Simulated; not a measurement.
Coupled-cluster diagnostics for cis-Ni(acnac)2 (C10H16N2NiO2).

Geometry of the singlet (PBE-D4/def2-SVP):

```tsv
atom	x (Å)	y (Å)	z (Å)
Ni1	0.049	-0.013	0.000
O2	1.411	-0.358	-1.233
C3	1.329	-0.377	-2.516
C4	2.627	-0.694	-3.223
C5	0.157	-0.132	-3.251
C6	-1.078	0.167	-2.629
C7	-2.301	0.421	-3.483
N8	-1.214	0.236	-1.308
H9	2.519	-0.702	-4.323
H10	3.397	0.052	-2.937
H11	3.003	-1.681	-2.885
H12	0.197	-0.172	-4.347
H13	-2.071	0.345	-4.561
H14	-2.713	1.434	-3.289
H15	-3.103	-0.312	-3.249
H16	-2.174	0.463	-1.019
O17	1.411	-0.282	1.253
C18	1.328	-0.226	2.534
C19	2.628	-0.490	3.259
C20	0.155	0.058	3.253
C21	-1.080	0.318	2.614
C22	-2.305	0.619	3.451
N23	-1.216	0.309	1.291
H24	2.515	-0.454	4.359
H25	3.023	-1.483	2.963
H26	3.386	0.257	2.947
H27	0.194	0.081	4.349
H28	-2.083	0.571	4.532
H29	-3.119	-0.104	3.233
H30	-2.695	1.634	3.224
H31	-2.177	0.515	0.989
```

Correlated methods freeze 19 core orbitals; core or outer-core shells of Ni are correlated, in sets that lack core-valence functions.

Estimate the CCSD(T) correlation energy, the shares of MP2 and (T), T1 and the reference's ⟨S²⟩ for: charge 0, singlet, own geometry in def2-SVP; and the rough time on 2 threads of AMD EPYC 7R13 on a shared host and a share (18 GiB) of an NVIDIA H100 80GB HBM3.


```
                          state     basis  correlation (eV)  MP2 share (%)  (T) share (%)     T1  ⟨S²⟩ (pure)  wall time                  remarks
charge 0, singlet, own geometry  def2-SVP           -71.862           92.0            3.9  0.026  0.00 (0.00)       37 s  restricted SCF unstable
```
Customary marks for T1 are 0.02 (closed shells), 0.045 (open shells) and about 0.05 (3d metals). T1 exceeds 0.02 in 1 of 1 rows and 0.045 in 0; the higher it lies, the less the single-reference result can be trusted.
